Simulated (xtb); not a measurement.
CH3Te, doublet, geometry from GFN2-xTB, atoms displaced at random by about 0.06 Å a coordinate; xtb 6.7.1 with GFN2-xTB.

This input is right and runs as meant.

The xtb input:
```
$ xtb mol.xyz --gfn 2 --chrg 0 --uhf 1 --opt --json

# file mol.xyz
5

C     -1.87211055    -0.11898065     0.00559981
Te     0.30406903     0.06576016     0.02135040
H     -2.02814304    -0.74949183    -0.59775079
H     -2.16333499    -0.30050469     1.05487714
H     -2.19387626     1.00740781    -0.31735155
```

It converges to -6.70244 Eh.

Edit:
```diff
-$ xtb mol.xyz --gfn 2 --chrg 0 --uhf 1 --opt --json
+$ xtb mol.xyz --gfn 3 --chrg 0 --uhf 1 --opt --json
```

Question: What does the program do after this edit?

Answer: --gfn 3 names no method. The program accepts it and gives the same energy as the correct input, -6.70244 Eh, so here the slip does no harm.

Edit:
```diff
-$ xtb mol.xyz --gfn 2 --chrg 0 --uhf 1 --opt --json
+$ xtb mol.xyz --gfn 2 --chrg 0 --uhf 1 --opt --gnf2 --json
```

Question: Predict the outcome of the edited job.

Answer: An option is misspelt. The program ignores the option; the run is otherwise unchanged.

Edit:
```diff
-$ xtb mol.xyz --gfn 2 --chrg 0 --uhf 1 --opt --json
+$ xtb mol.xyz --gfn 2 --chrg 0 --uhf 1 --opt --iterations 3 --json
```

Question: What happens when this is run?

Answer: --iterations 3 is too few SCF cycles. The run doesn't converge: `-1- scf: Self consistent charge iterator did not converge`.
